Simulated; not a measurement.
Results of a calculation; reference values are marked as such.
Neutral roentgenium, 111 electrons, occupied as [Rn] 5f14 6d9.5 7s1 7p0.5 (fractional occupations, a model configuration). Code: a radial shooting solver on a logarithmic mesh with Libxc functionals. Model: scalar-relativistic Kohn-Sham, r2SCAN, spin-polarised, spherical densities, finite nucleus; open shells are filled with parallel spins first (spin-orbit coupling, left out, can overturn this in heavy ions); meta-GGA in the generalised Kohn-Sham scheme; Fermi nuclear charge, rms radius 6.05 fm (estimated from 0.836 A^(1/3) + 0.57 fm).

Local quantities along the radius. ELF = 1/(1 + alpha^2) is the electron localisation function; alpha = (tau - tau_W)/tau_unif compares the Pauli kinetic energy density with that of the uniform gas (summed over spins); -r V(r) is the screened charge that the Kohn-Sham potential of spin up presents (atomic units); s = |grad rho|/(2 (3 pi^2)^(1/3) rho^(4/3)) is the reduced gradient. tau is taken from the large components.

r (bohr),ELF,alpha,-r V(r),s
0.0008759,1.000,0.01618,110.3,1.016
0.001216,1.000,0.02147,110.0,0.8939
0.001702,0.999,0.03041,109.5,0.8069
0.002362,0.998,0.04605,108.9,0.7563
0.003305,0.994,0.07788,108.1,0.7381
0.004588,0.979,0.1470,107.1,0.7515
0.006421,0.906,0.3230,105.7,0.7857
0.008913,0.645,0.7417,103.7,0.7845
0.01247,0.355,1.349,101.2,0.6128
0.01731,0.413,1.191,98.07,0.3452
0.02423,0.687,0.6744,94.10,0.2978
0.03363,0.738,0.5961,89.14,0.4146
0.04707,0.451,1.104,82.85,0.4657
0.06534,0.408,1.204,75.67,0.2237
0.09143,0.691,0.6694,67.35,0.2693
0.1269,0.473,1.055,57.99,0.4204
0.1776,0.450,1.105,48.08,0.1645
0.2465,0.702,0.6509,38.47,0.3355
0.345,0.322,1.452,28.96,0.4848
0.4789,0.577,0.8566,21.05,0.2052
0.6702,0.569,0.8704,13.81,0.4291
0.9303,0.440,1.128,8.566,0.4724
1.302,0.556,0.8938,4.980,0.5304
1.807,0.483,1.035,2.833,0.7179
2.529,0.359,1.335,1.656,1.050
3.511,0.186,2.091,0.8398,1.740
4.912,0.060,3.945,0.5357,2.693
6.819,0.047,4.513,0.3809,3.700
9.543,0.017,7.525,0.2398,7.415
13.25,0.001,29.30,0.1111,20.54

On this mesh the ELF has minima near r = 0.015, 0.056, 0.15, 0.34, 0.93 bohr, which separate the shells, and maxima near 0.029 (0.75), 0.091 (0.69), 0.25 (0.70), 0.57 (0.65), 1.3 (0.56).

Time and hardware: the run behind this took 0.35 s of wall time on one thread of Arm Neoverse V2. The host was shared, so the time is rough.
